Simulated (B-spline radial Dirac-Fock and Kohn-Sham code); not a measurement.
Level of theory: Dirac-Fock (average of configuration) total-energy differences with a finite nucleus, the Breit interaction including its frequency dependence, and self-energy and vacuum-polarisation corrections; a B-spline atomic structure program. Free atoms and ions in their tabulated ground configurations, energies from the vacuum level.

Question: Order these levels by binding energy, lowest first.
A. Sg⁴⁺ 4d5/2
B. Er⁷⁺ 3d3/2
C. Es⁴⁺ 4d3/2
D. Xe³⁺ 3d3/2
E. Bi⁶⁺ 4s
F. Fe⁵⁺ 2s

Answer: D (725.3 eV), F (959.2 eV), E (1032.3 eV), C (1090.2 eV), A (1298.2 eV), B (1572.2 eV).

Values without a named source are computed, but for edge energies of neutral atoms, which are taken from tables.
